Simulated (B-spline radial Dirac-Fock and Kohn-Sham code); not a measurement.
Calculated with a radial atomic solver, using multi-electron Dirac-Fock with separately optimised hole states, Breit and Lamb-shift corrections added in first order. Free neutral atoms.

Task: Order these X-ray lines by photon energy, lowest first.
A. Ho Lβ15
B. Fr Lγ6
C. Po Lα2
D. Zn Kα2
E. Ta Lα2
F. Pu Lη

Result: A (7895.2 eV), E (8087.3 eV), D (8614.7 eV), C (11014.6 eV), F (16325.8 eV), B (17839.3 eV).
